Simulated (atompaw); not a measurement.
Pseudopotential generation for Lu: PAW (atompaw), LDA (PW92), scalar-relativistic.

lutetium (Lu), PAW, made with atompaw 4.2.0.5 (LDA (PW92), scalar-relativistic). Core [Kr] 4d10, reference 4f14 5s2 5p6 5d1 6s2 6p0. Waves: 5s (bound): rc 1.90 bohr; 6s (bound): rc 1.65 bohr; 5p (bound): rc 2.35 bohr; 6p (bound, empty): rc 3.00 bohr; 5d (bound): rc 3.00 bohr; 5d channel at 1.55 Ry: rc 3.00 bohr; 4f (bound): rc 0.80 bohr; 4f channel at 0.2 Ry: rc 0.80 bohr. Local part: bessel scheme, radius 2.30 bohr. Core correction: smooth core density matched at 2.20 bohr. Augmentation charge: sinc compensation charge, radius 2.40 bohr; PAW radius 3.00 bohr; waves and projectors: custom rrkj vanderbiltortho.

All-electron outer shells of the reference configuration (LDA (PW92), scalar-relativistic, ld1.x):

| shell | level (eV) | outermost node (bohr) | outermost maximum (bohr) |
| --- | --- | --- | --- |
| 4p | -357.47 | 0.25 | 0.47 |
| 4d | -191.71 | 0.23 | 0.48 |
| 5s | -61.20 | 0.57 | 1.04 |
| 5p | -31.79 | 0.61 | 1.19 |
| 4f | -9.81 | – | 0.47 |
| 6s | -4.80 | 1.41 | 3.00 |
| 5d | -1.92 | 0.68 | 1.84 |
| 6p | -1.40 | 1.73 | 4.32 |

Results:

- Cutoffs needed: over 300 Ry and over 300 Ry (the cutoffs (Ry, on a coarse ladder) from which the occupation-weighted sum of valence levels, in a spherical-Bessel basis at the reference potential, stays within 10 and 1 mRy of its value at 400 Ry)
- Ghost test: no extra level below or beside the all-electron valence levels (s, p, d, f tested) (spherical-Bessel basis up to 400 Ry, 20 bohr box)
- Lowest eigenvalue of the overlap operator: 0.28 (s channel)
- Overlap eigenvalues printed by atompaw (projector basis): 0.268, 0.901, 1.78, 2.35, 19.3, 21, 167, 206
- Share of each valence orbital outside the PAW sphere: 5s 0 %, 6s 64 %, 5p 1 %, 6p 90 %, 5d 37 %, 4f 0 %

Generation and tests took about 15 s on one core of a shared server CPU.
